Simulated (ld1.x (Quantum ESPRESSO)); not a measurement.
neodymium (Nd): excitation energies, all-electron against TM

Nd, norm-conserving Troullier–Martins (Kleinman–Bylander form), made with ld1.x (Quantum ESPRESSO) 7.5 (PBE, scalar-relativistic). Core [Kr] 4d10, reference 4f4 5s2 5p6 5d1 6s1 6p0. Waves: 5s (bound): rc 1.85 bohr; 5p (bound): rc 2.90 bohr; 5d (bound): rc 3.05 bohr; 4f (bound): rc 1.00 bohr. Local part: the f channel. Core correction: a·sin(br)/r model core inside 0.90 bohr.

Occupied shells without a wave of their own: 6s. They enter only through the test configuration that unscreens the potential, and ld1.x also counts them in the model core charge.

Energies are relative to the spin-unpolarised reference configuration 4f4 5s2 5p6 5d1 6s1 6p0; without spin polarisation the order of configurations can differ from experiment. Not all tests gave a result: 2 of 7 tests not solved or not reliable. Left out of the table: 4f2 5s2 5p6 5d0 6s0 6p0 (solver errors, printed error -970 eV); 4f3 5s2 5p6 5d1 6s1 6p0 (solver errors, printed error -1355 eV).

ld1.x takes every shell without a wave as core, so the model core holds the 6s electrons as well and exchange and correlation see them twice. This cancels in the reference configuration, but the file is broken for other ones, and its errors say nothing about a proper core correction.

| valence configuration | charge | ΔE all-electron (eV) | error AE − PS (meV) |
| --- | --- | --- | --- |
| 4f4 5s2 5p6 5d0 6s2 6p0 | 0 | -1.707 | -53 |
| 4f4 5s2 5p6 5d0 6s1 6p0 | +1 | 4.092 | -47 |
| 4f4 5s2 5p6 5d0 6s0 6p0 | +2 | 14.878 | -183 |
| 4f4 5s2 5p5 5d0 6s2 6p0 | +1 | 25.124 | -127 |
| 4f5 5s2 5p6 5d0 6s0 6p0 | +1 | 6.653 | -173 |

Note: ghost states, extra bound levels that the all-electron valence spectrum of the same l lacks: s at -819.5 eV, p at -465.8 eV, d at -213.7 eV, s at -77.9 eV. A true bound ghost makes a file unfit for plane-wave use.

Time and hardware: the calculation behind this needed 5 s on one thread (processor not recorded).
